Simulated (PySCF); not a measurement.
Constitutional and geometric isomers with formula CH4B2O. All species are isolated molecules in the gas phase. One relaxed conformer stands for each flexible species; it need not be the lowest. Strings in code marks are SMILES.

The HOMO from two functionals at the same geometries (B3LYP-D3(BJ)/def2-TZVP), both in PySCF: PBE-D3(BJ)/def2-TZVP and B3LYP-D3(BJ)/def2-TZVP. B3LYP has the VWN-RPA correlation part, as in Gaussian. 

| species | PBE-D3(BJ)/def2-TZVP (eV) | B3LYP-D3(BJ)/def2-TZVP (eV) |
|---|---|---|
| `OC1BB1` | -5.96 | -6.73 |
| `O=BBC` | -8.17 | -9.43 |
| `C=BOB` | -5.24 | -6.00 |
| `C(B)B=O` | -8.21 | -9.42 |
| `C1OBB1` | -6.26 | -7.39 |
| `BBC=O` | -5.82 | -7.03 |

Over these rows, drawn at random from the members with no instability flagged (it was tested for open shells, ions and some series alone), PBE minus B3LYP-D3(BJ): mean +1.06 eV, from +0.76 eV to +1.26 eV.
